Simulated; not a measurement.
## Worked example: the interaction energy

The pair of CH$_{4}$S (SMILES CS, atoms 1–6) and C$_{6}$H$_{6}$ (SMILES c1ccccc1, atoms 7–18), both closed shells, in one local arrangement (a lower one may exist), relaxed at PBE0-D4/def2-TZVP:

```
18
angstrom
C 0.2750 0.4984 -2.7514
S -0.0278 -1.2428 -2.3860
H -0.5602 1.1207 -2.4322
H 0.3773 0.5756 -3.8342
H 1.1965 0.8457 -2.2857
H -0.1145 -1.1152 -1.0524
C -1.2753 -0.7572 1.4379
C -0.0525 -1.3751 1.6600
C 1.1274 -0.6746 1.4504
C 1.0841 0.6446 1.0228
C -0.1388 1.2631 0.8032
C -1.3183 0.5620 1.0085
H -2.1966 -1.3064 1.5940
H -0.0187 -2.4067 1.9910
H 2.0823 -1.1597 1.6163
H 2.0057 1.1913 0.8587
H -0.1723 2.2936 0.4680
H -2.2734 1.0428 0.8311
```

Both fragments are computed in the basis of the whole pair.

Program: an electronic-structure code. Basis: def2-TZVPPD and def2-QZVPPD. Cores are frozen in the correlated methods.

Energies in eV:

| quantity | pair | first fragment | second fragment |
| --- | --- | --- | --- |
| Hartree–Fock, triple zeta (X = 3) | -18191.85394 | -11911.86985 | -6280.04331 |
| Hartree–Fock, quadruple zeta (X = 4) | -18192.45714 | -11912.21958 | -6280.29707 |
| MP2 correlation, X = 3 | -36.07335 | -9.95924 | -25.87672 |
| MP2 correlation, X = 4 | -38.31708 | -10.64785 | -27.42265 |
| CCSD(T) correlation, X = 3 | -39.46035 | -11.31649 | -27.95166 |

Problem. Work out the interaction energy at the basis limit: extrapolate Hartree–Fock as E(X) = E∞ + A exp(−7.88 √X) and the MP2 correlation as E(X) = E∞ + B X^−2.97 (the exponents that Neese and Valeev fitted for def2-TZVPP and QZVPP, reused here for the diffuse sets), then add CCSD(T) − MP2 in triple zeta.

Solution. Each step is linear, so take the differences first (pair − first fragment − second fragment): Hartree–Fock 0.05922 (X = 3) and 0.05951 (X = 4); MP2 correlation -0.23739 and -0.24658; CCSD(T) correlation -0.19220.
Two points give E∞ = E(4) + w [E(4) − E(3)], with w = 1/(exp(7.88 (2 − √3)) − 1) = 0.1377 for Hartree–Fock and w = 1/((4/3)^2.97 − 1) = 0.7407 for the correlation.
Hartree–Fock: 0.05951 + 0.1377 × 0.00029 = 0.0595 eV.
MP2 correlation: -0.24658 + 0.7407 × (-0.00919) = -0.2534 eV.
CCSD(T) − MP2: -0.19220 − (-0.23739) = 0.0452 eV.
Sum: 0.0595 + (-0.2534) + 0.0452 = -0.1487 eV, or -3.43 kcal/mol. Plain CCSD(T) in triple zeta gives -0.1330 eV, so the larger basis shifts the result by -0.0157 eV.

No T1 diagnostic of these runs exceeds 0.011. The restricted Hartree–Fock reference is unstable towards an unrestricted one at one or more of these structures.

For scale, one of the runs: CCSD(T)/def2-TZVPPD, 480 basis functions (an equivalent command: `dft run in.yaml --threads 4 --backend cuda`). The run took 84 s on 4 CPU threads and a share of one NVIDIA H100 (shared host), with 1 GiB of host memory at its peak.
